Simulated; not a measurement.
The gradient vanishes at this geometry of Al2(mu-OH)2(OH)4.

```xyz
14

Al    -0.2025     1.0790    -0.9020
Al     0.2027    -1.0790     0.9017
O     -1.0976     0.1885     0.4721
H     -2.0485     0.0310     0.4972
O      0.2733     2.6744    -0.5259
H      0.2184     3.1138     0.3249
O     -0.9367     0.8584    -2.4269
H     -0.8257     0.1173    -3.0255
O      1.0978    -0.1885    -0.4723
H      2.0486    -0.0308    -0.4972
O      0.9367    -0.8583     2.4268
H      0.8254    -0.1172     3.0254
O     -0.2734    -2.6744     0.5259
H     -0.2192    -3.1136    -0.3250
```
Charge 0, spin multiplicity 1.

Problem. A frequency calculation with B3LYP (VWN5)/def2-SVP, restricted follows. What does it show?

Solution. First-order saddle, 76i cm⁻¹. Modes (cm⁻¹): 76i, 55, 89, 94, 114, 135, 182, 194, 202, 223, 249, 252, 274, 367, 384, 427, 486, 500, 504, 505, 554, 572, 634, 637, 778, 824, 848, 881, 931, 946, 3889, 3890, 3950, 3951, 3952, 3952. The lowest imaginary mode moves mainly H12, H6, H8, H14. Stepping along it and relaxing lowers the energy by 5.19 kcal/mol: the bonds are kept (that point against this one: another conformation, H–O–Al–O torsions 6/36/38° against 7/32°), and the point group is then Ci (minimum).
